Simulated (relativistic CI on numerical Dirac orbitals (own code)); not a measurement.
# Level scheme of Pa5+

These numbers are calculated, not measured: Dirac-Coulomb-Breit CI, KLI orbitals optimised for each configuration, model QED, valence Slater integrals scaled by 0.85, P86 correlation energy added to each configuration (own radial code, finite nucleus).

Configurations in the expansion (outside the closed core [Xe] 4f14 5d10): 6s2 6p6, 6s2 6p5 6d, 6s2 6p5 5f, 6s2 6p5 6f, 6s2 6p5 7s, 6s 6p6 6d, 6s2 6p5 7p, 6s 6p6 6f, 6s 6p6 5f, 6s2 6p5 7d, 6s2 6p5 8s, 6s2 6p5 8p, 6s2 6p5 5g, 6s2 6p5 7f, 6s2 6p5 8d, 6s2 6p5 9s, 6s2 6p5 9p, 6s 6p6 7s, 6s 6p6 7p, 6p6 5f2, 6p5 5f2 6d, 6p5 5f3, 6p5 5f2 6f, 6p5 5f2 7s, 6p5 5f2 7p, 6p6 6d2, 6p5 6d3, 6p5 5f 6d2, 6p5 6d2 6f, 6p5 6d2 7s, 6p5 6d2 7p, 6p6 6f2, 6p5 6d 6f2, 6p5 5f 6f2, 6p5 6f3, 6p5 6f2 7s, 6p5 6f2 7p. Double excitations out of closed p, d and f shells are left out; levels of such configurations are missing from the list, as are those of other unlisted configurations, and high levels can miss mixing partners. These lack a partner that the ground configuration has and come out too high: 6s2 6p5 7d, 6s2 6p5 8s, 6s2 6p5 8p, 6s2 6p5 5g, 6s2 6p5 7f.

| No. | Configuration | Term | J | E (eV) | % | Next component (%) | Landé g | Lifetime (s) |
| --- | --- | --- | --- | --- | --- | --- | --- | --- |
| 1 | 6s2 6p6 | 1S | 0 | 0.0000 | 100 |  |  |  |
| 2 | 6s2 6p5 5f | 3D | 1 | 14.5829 | 100 |  | 0.498 | 5.76e+04 |
| 3 | 6s2 6p5 5f | 3D | 2 | 15.2772 | 81 | 18 3F | 1.075 | 7.44e-03 |
| 4 | 6s2 6p5 5f | 3G | 4 | 15.6210 | 59 | 37 1G | 1.038 |  |
| 5 | 6s2 6p5 5f | 3G | 5 | 15.9109 | 100 |  | 1.200 | 6.14e+00 |
| 6 | 6s2 6p5 5f | 3F | 3 | 16.1744 | 53 | 34 3D | 1.126 | 1.69e-01 |
| 7 | 6s2 6p5 5f | 1F | 3 | 16.5611 | 57 | 22 3D | 1.025 | 2.08e-01 |
| 8 | 6s2 6p5 5f | 3F | 4 | 17.2517 | 66 | 29 1G | 1.169 | 9.25e-02 |
| 9 | 6s2 6p5 5f | 1D | 2 | 17.6589 | 57 | 38 3F | 0.880 | 6.60e-05 |
| 10 | 6s2 6p5 6d | 3P° | 0 | 22.5962 | 100 |  |  | 2.69e-09 |
| 11 | 6s2 6p5 6d | 3P° | 1 | 23.1622 | 83 | 16 3D° | 1.336 | 2.49e-09 |
| 12 | 6s2 6p5 6d | 3F° | 3 | 23.9499 | 61 | 29 1F° | 1.084 | 2.52e-09 |
| 13 | 6s2 6p5 6d | 3D° | 2 | 24.1124 | 51 | 38 3P° | 1.244 | 2.46e-09 |
| 14 | 6s2 6p5 6d | 3F° | 4 | 24.2557 | 99 |  | 1.250 | 2.56e-09 |
| 15 | 6s2 6p5 6d | 1D° | 2 | 24.8235 | 58 | 22 3P° | 1.053 | 2.46e-09 |
| 16 | 6s2 6p5 5f | 3G | 3 | 25.2284 | 66 | 24 1F | 0.842 | 8.00e-05 |
| 17 | 6s2 6p5 6d | 3D° | 3 | 25.7157 | 65 | 34 1F° | 1.217 | 2.03e-09 |
| 18 | 6s2 6p5 5f | 3D | 3 | 25.9722 | 43 | 37 3F | 1.171 | 1.37e-05 |
| 19 | 6s2 6p5 5f | 3G | 4 | 26.3039 | 36 | 34 1G | 1.092 | 2.67e-05 |
| 20 | 6s2 6p5 5f | 3F | 2 | 26.4946 | 44 | 41 1D | 0.875 | 5.47e-06 |
| 21 | 6s2 6p5 6d | 3D° | 1 | 28.1362 | 52 | 35 1P° | 0.792 | 3.33e-11 |
| 22 | 6s2 6p5 7s | 3P° | 2 | 29.9070 | 98 | 1 6s2 6p5 6d 3D° | 1.495 | 3.75e-08 |
| 23 | 6s2 6p5 7s | 1P° | 1 | 30.4443 | 61 | 34 3P° | 1.164 | 4.76e-11 |
| 24 | 6s2 6p5 6d | 3F° | 2 | 33.7158 | 69 | 23 1D° | 0.779 | 2.12e-09 |
| 25 | 6s2 6p5 6d | 3D° | 2 | 34.9452 | 41 | 39 3P° | 1.263 | 1.95e-09 |
| 26 | 6s2 6p5 6d | 3F° | 3 | 35.1578 | 37 | 37 1F° | 1.115 | 1.85e-09 |
| 27 | 6s2 6p5 7p | 3S | 1 | 35.9573 | 46 | 43 3P | 1.650 | 2.19e-10 |
| 28 | 6s2 6p5 7p | 3D | 2 | 36.2261 | 51 | 35 1D | 1.155 | 2.32e-10 |
| 29 | 6s2 6p5 6d | 1P° | 1 | 36.7641 | 61 | 29 3D° | 0.886 | 8.97e-12 |
| 30 | 6s2 6p5 7p | 3D | 3 | 38.5005 | 100 |  | 1.334 | 1.56e-10 |

Energies count from the lowest computed level; ° marks odd parity; lifetimes are radiative, by E1, M1, E2, M2, E3 decay to levels of this space only; some are left blank where a channel outside the calculation adds to the decay or the decay crosses a small, uncertain gap.

The mean weight of the leading LS term, summed over parents, in these 30 levels is 67 %, and that of the leading jj configuration (from the same eigenvectors) 91 %, so jj coupling describes them better and the LS labels are nominal.

At this charge configurations can still be misplaced by up to about 7 % of their energy. Levels and lines within the n = 5 or 6 shells can be off by up to 10 % or somewhat more, and those that change n by about 2 %, since core polarisation is missing. Levels that differ in their count of f electrons can be misplaced by several ten thousand cm⁻¹, since the correlation energy of f electrons is missing or only estimated; rates across such gaps can be off by orders of magnitude.

LS names give the leading component of a level, which can be under half, so a name can repeat, a term be missing and a line seem to break the LS rules.

Time and hardware: the calculation behind this took 8.6 s of wall time on one thread of Arm Neoverse V1. The host was shared, so the time is rough.
